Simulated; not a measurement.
Reactions of CH₈B₂N₂ (`BNB(C)N`).

Gas-phase electronic energies from the program, PBE0-D4/def2-TZVP geometries. CCSD(T)/CBS is the MP2 limit (def2-TZVPP, def2-QZVPP) plus CCSD(T) − MP2 in def2-TZVPP, frozen cores. This one scheme is used for every species. DFT in def2-TZVPP. Each species was taken in one conformer, which may not be the lowest.

```tsv
reaction	ωB97M-V (kcal/mol)	HF/CBS(def2) (kcal/mol)	PBE-D4 (kcal/mol)	MP2/CBS(def2) (kcal/mol)
`BNB(C)N` + silanol → `CB(N)O[SiH3]` + `BN`	-11.7	-13.0	-11.1	-10.7
`BNB(C)N` + `CCSC` → `CSB(C)N` + `BNCC`	7.3	9.1	5.2	7.4
`BNB(C)N` + `C1N[SiH2]1` → `BN1C[SiH2]1` + `CB(N)N`	-2.7	-3.7	-2.9	-3.1
`BNB(C)N` + `F[C@H]1[SiH2][C@@H]1F` → `B[SiH]1[C@@H](F)[C@@H]1F` + `CB(N)N`	32.8	34.7	27.7	32.8
`BNB(C)N` + CH₃NH₂ → `CNB(C)N` + `BN`	-4.6	-2.7	-5.0	-4.3
`BNB(C)N` + H₂S → `BS` + `CB(N)N`	8.4	9.1	6.5	7.6
`BNB(C)N` + `B1C=C1` → `BB1C=C1` + `CB(N)N`	30.4	30.6	27.2	30.6
`BNB(C)N` + `OB[SiH3]` → `BOB[SiH3]` + `CB(N)N`	6.5	1.4	8.6	5.8
```

Problem. Give the CCSD(T)/CBS values in the same order. (Best estimate.)

Solution. The calculation gave: -11.1, 7.3, -2.4, 31.6, -4.0, 8.2, 29.9, 6.1 kcal/mol.

Largest T1 diagnostic: 0.016, for `B[SiH]1[C@@H](F)[C@@H]1F`.

Wall times of runs on species here (3 to 14 atoms): PBE-D4/def2-TZVPP single point (20 runs), 0.2 to 3.7 s each; PBE0-D4/def2-TZVP vibrational analysis (17 runs), 2.9 s to 3.2 min each. They ran on 2 to 4 threads of various AMD EPYC, Arm Neoverse and Intel Xeon processors (where recorded). Some hosts were shared, so the times are rough. The program was a development build.
